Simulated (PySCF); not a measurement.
Compound: [InMe4]-, C₄H₁₂In (charge -1).
Bonds: In1–C2, In1–C6, In1–C10, In1–C14. Hydrogens: H3, H4, H5 on C2; H7, H8, H9 on C6; H11, H12, H13 on C10; H15, H16, H17 on C14.

Method: PySCF 2.14.0, PBE0-D3(BJ)/def2-SVP geometry optimisation, gas phase, def2 core potentials past Kr; density fitting, grid level 1; the optimiser is geomeTRIC in internal coordinates, started from a GFN2-xTB structure with every atom displaced at random (about 0.03 Å).

Step 0: E = -9509.1792 eV
```
atom  x, y, z in Å  |  force x, y, z in eV/Å
In1     0.0677   -0.0696    0.0091   -1.275   0.873  -0.069
C2     -0.0256   -0.0234    2.2339    0.668   1.316   0.569
H3     -1.0863    0.0581    2.6105    0.875   0.120  -0.155
H4      0.6589    0.8317    2.6507   -1.355  -1.183  -0.517
H5      0.4166   -0.9478    2.6161    0.012  -0.370   0.277
C6      2.1104    0.0098   -0.7614    1.133  -0.384   0.734
H7      2.1974   -0.1266   -1.8404   -0.065   0.222  -0.475
H8      2.7473   -0.8097   -0.3370   -0.356   0.216  -0.058
H9      2.6458    0.9372   -0.4518   -0.284  -0.133  -0.303
C10    -1.0697    1.8361   -0.6989   -1.148  -0.337   0.333
H11    -1.0033    1.9643   -1.7853    0.251   0.026  -0.408
H12    -0.6488    2.7561   -0.2478   -0.131  -0.040   0.035
H13    -2.2147    1.8383   -0.5249    1.464  -0.077   0.137
C14    -1.0970   -1.8171   -0.7392    1.693   0.318  -1.176
H15    -2.0529   -1.9702   -0.3138   -1.556  -0.048   0.665
H16    -0.4928   -2.6973   -0.5087    0.167  -0.490   0.018
H17    -1.1815   -1.7705   -1.8509   -0.091  -0.031   0.393
```

**Question.** Estimate the geometry and energy of step 1. (The exact step hangs on the optimiser's Hessian estimate; all steps are aligned on step 0, rigid shifts and turns removed.)

**Answer.** E = -9509.4716 eV, largest force 0.496 eV/Å
```
atom  x, y, z in Å  |  force x, y, z in eV/Å
In1     0.0354   -0.0395    0.0043   -0.435   0.229   0.064
C2     -0.0288   -0.0088    2.2492    0.386  -0.259  -0.144
H3     -1.0563    0.0896    2.6280   -0.102   0.035   0.044
H4      0.5804    0.8142    2.6550   -0.044   0.155   0.041
H5      0.4035   -0.9391    2.6625   -0.102  -0.015   0.033
C6      2.1247    0.0279   -0.7728    0.296  -0.290   0.155
H7      2.1942   -0.0824   -1.8692   -0.081   0.092  -0.023
H8      2.7433   -0.7874   -0.3461   -0.091   0.022  -0.015
H9      2.6366    0.9643   -0.4898   -0.073   0.084  -0.067
C10    -1.0432    1.8017   -0.6953   -0.049   0.117  -0.269
H11    -0.9577    1.9297   -1.7933    0.083  -0.002   0.075
H12    -0.6363    2.7199   -0.2332   -0.002  -0.006   0.003
H13    -2.1294    1.7867   -0.4891    0.030  -0.071   0.135
C14    -1.0956   -1.8219   -0.7548    0.431  -0.122  -0.020
H15    -2.0961   -1.9496   -0.3110   -0.028   0.063   0.016
H16    -0.5058   -2.7314   -0.5315   -0.124  -0.038  -0.008
H17    -1.1975   -1.7745   -1.8526   -0.096   0.006  -0.019
```

The energy changes by -0.2924 eV. The first-order estimate −F·Δx gives -0.5296 eV and the mean of the old and new forces, exact on a quadratic surface, -0.2856 eV. The step makes an angle of 58° with the force vector and moves no atom by more than 0.106 Å.

What follows is the cost of the whole optimisation. On one thread of an Intel Xeon at 2.50 GHz, shared host, this took 3.5 min wall, 2.6 min CPU and 0.56 GiB of memory at its peak.
